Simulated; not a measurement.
Bond length: PBE against PBE0 for 8 species with C–F bonds (Å; each level at its own relaxed geometries; where no basis is named, def2-TZVP; DFT functionals carry a dispersion term only where D3 is named).

| species | quantity | PBE | PBE0 | PBE − PBE0 |
|---|---|---|---|---|
| C2H3FSi (SMILES FC#C[SiH3]), singlet | mean C–F bond | 1.281 | 1.267 | +0.014 |
| C2H2F2Si (SMILES FC1=C[Si@@H]1F), singlet | mean C–F bond | 1.337 | 1.318 | +0.019 |
| C2H9FSi2 (SMILES FC[SiH2]C[SiH3]), singlet | mean C–F bond | 1.415 | 1.394 | +0.020 |
| CH7FSi2 (SMILES FC[SiH2][SiH3]), singlet | mean C–F bond | 1.411 | 1.391 | +0.020 |
| C2H8F2Si2 (SMILES C[SiH2][Si@@H](F)CF), singlet | mean C–F bond | 1.418 | 1.396 | +0.021 |
| C2H6F2Si (SMILES C[SiH2]C(F)F), singlet | mean C–F bond | 1.390 | 1.369 | +0.021 |
| CH6F2Si2 (SMILES F[SiH2][C@H](F)[SiH3]), singlet | mean C–F bond | 1.427 | 1.406 | +0.022 |
| C2H7FSi (SMILES FCC[SiH3]), singlet | mean C–F bond | 1.410 | 1.388 | +0.022 |

Over these rows PBE lies above PBE0 in 8 and below it in 0. Mean signed difference +0.020 Å (median +0.021), mean absolute 0.020 Å. Range: +0.014 (C2H3FSi (SMILES FC#C[SiH3]), singlet) to +0.022 (CH6F2Si2 (SMILES F[SiH2][C@H](F)[SiH3]), singlet); nearest: C2H3FSi (SMILES FC#C[SiH3]), singlet.

PBE0 is itself an approximate functional, so these are differences between two approximations. How the rows were picked: each rests on the lowest structure that PBE0 found for a species, here main-group singlets alone whose bonds of this kind lie within 0.06 Å of each other, and only if it has the bonds drawn (isomer and cluster sets apart). 13 such values of this class stand on points that pass the checks (modes over 15 cm⁻¹, clear bonding, no singlet with degenerate open orbitals and, where defined, T1 under 0.022 for singlets or 0.03 for open shells and <S²> within 0.1 of the pure value); species with a large T1 in CCSD(T) are not taken. For 13 of them PBE reaches like points (same bonds, angles within 12°, torsions within 30°, angle sums at three-coordinate atoms within 8°) that pass too. These 8, one a species, are a random draw from those not tabulated elsewhere. Differences are taken before rounding.
